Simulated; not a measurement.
Values are calculated unless marked as measured or tabulated.
Question: These are the eigenvalues of the occupied orbitals of an atom or ion with whole-number occupations (Ry). Code: a radial shooting solver on a logarithmic mesh with Libxc functionals. Model: scalar-relativistic Kohn-Sham, exchange-only LDA, spin-polarised, spherical densities, point nucleus.

| orbital | eigenvalue |
|---|---|
| 1s up | -9695.672 |
| 1s down | -9695.638 |
| 2s up | -2202.664 |
| 2s down | -2201.588 |
| 2p up | -1890.088 |
| 2p down | -1889.139 |
| 3s up | -851.5850 |
| 3s down | -850.2018 |
| 3p up | -762.7096 |
| 3p down | -761.3757 |
| 3d up | -701.4939 |

Which element is it, and in what charge state? The configuration may be excited. Open shells, if any, are filled with parallel spins first.

Answer: Z = 95, americium, charge +75: Am75+ in [Ar] 3d2. The list shows which subshells hold electrons but not how many an open one holds; the 1s level, -4847.8 hartree, gives Z - s = 98.5 by -(Z - s)^2/2, which with screening and relativity narrows Z to a few neighbours, and the depths of the outer levels then fix element, charge and occupations together.

The run behind this needed 0.15 s of wall time on one thread (processor not recorded).
